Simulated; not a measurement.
Valence configurations of Db+ (all share [Rn]). Calculated with a radial shooting solver on a logarithmic mesh with Libxc functionals: Dirac Kohn-Sham, PBE, spin-unpolarised, spherical densities, finite nucleus; open shells are shared between the two j in proportion to 2j + 1; Fermi nuclear charge, rms radius 5.96 fm (estimated from 0.836 A^(1/3) + 0.57 fm). Energies are relative to 5f14 6d2 7s2; eigenvalues in eV.

valence	E (eV)	e(5f5/2)	e(5f7/2)	e(6d3/2)	e(6d5/2)	e(7p1/2)
5f14 6d2 7s2	0.000	-33.702	-30.367	-11.478	-10.131	-
5f14 6d2.5 7s1.5	1.383	-32.941	-29.607	-11.012	-9.705	-
5f14 6d3 7s1	2.835	-32.217	-28.885	-10.570	-9.301	-
5f14 6d2.5 7s1 7p0.5	4.576	-33.830	-30.496	-11.727	-10.386	-8.523
5f14 6d4	5.924	-30.890	-27.561	-9.763	-8.565	-
5f14 6d2 7p2	13.437	-37.197	-33.858	-14.231	-12.753	-10.026
5f13 6d2 7s2 7p1	28.719	-42.893	-39.429	-15.423	-13.721	-9.983
5f13 6d3 7s1 7p1	30.241	-41.107	-37.648	-14.322	-12.705	-9.518
5f12 6d4 7s2	50.869	-44.991	-41.411	-14.208	-12.451	-
5f12 6d4 7p2	65.764	-48.453	-44.871	-17.088	-15.213	-10.667

NIST lists [Rn] 5f14 6d2 7s2 as the ground configuration; this level of theory agrees among the configurations tried. The energies are those of spherical spin-averaged densities, not of single terms.

Run times: 10 timed runs behind this took 0.19 to 0.22 s of wall time each (median 0.21 s), on one thread (processor not recorded).
